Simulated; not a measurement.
Isoelectronic series with 77 electrons, each ion in its NIST ground configuration. All-electron calculation, Dirac Kohn-Sham, BLYP, spin-unpolarised, spherical densities, point nucleus; open shells fill j = l - 1/2 first. Program: a radial shooting solver on a logarithmic mesh with Libxc functionals. Total energies (hartree) and orbital eigenvalues (eV) (* marks an orbital that is empty in some or all of the ions):

| ion | configuration | E (hartree) | 6s1/2* | 5d5/2 | 5d3/2 | 5p3/2 |
|---|---|---|---|---|---|---|
| Ir | [Xe] 4f14 5d7 6s2 | -17859.0876 | -6.2235 | -6.3888 | -7.6031 | -50.5847 |
| Pb5+ | [Xe] 4f14 5d9 | -20923.6254 | -61.0712 | -76.5917 | -79.4795 | -138.1702 |
| Fr10+ | [Xe] 4f14 5d9 | -24303.9738 | -148.0449 | -190.2812 | -195.8278 | -271.8635 |
| U15+ | [Xe] 4f14 5d9 | -28020.9172 | -261.4524 | -336.4423 | -345.6562 | -439.0409 |
| Bk20+ | [Xe] 4f14 5d9 | -32102.3124 | -400.7641 | -512.8375 | -526.9350 | -637.7324 |
| No25+ | [Xe] 4f14 5d9 | -36585.1581 | -566.5762 | -718.4654 | -738.8945 | -867.2409 |
| Bh30+ | [Xe] 4f14 5d9 | -41519.8874 | -760.2415 | -952.7823 | -981.2465 | -1127.335 |

Run times: 7 timed runs behind this took 0.17 to 0.18 s of wall time each (median 0.18 s), on one thread (processor not recorded).
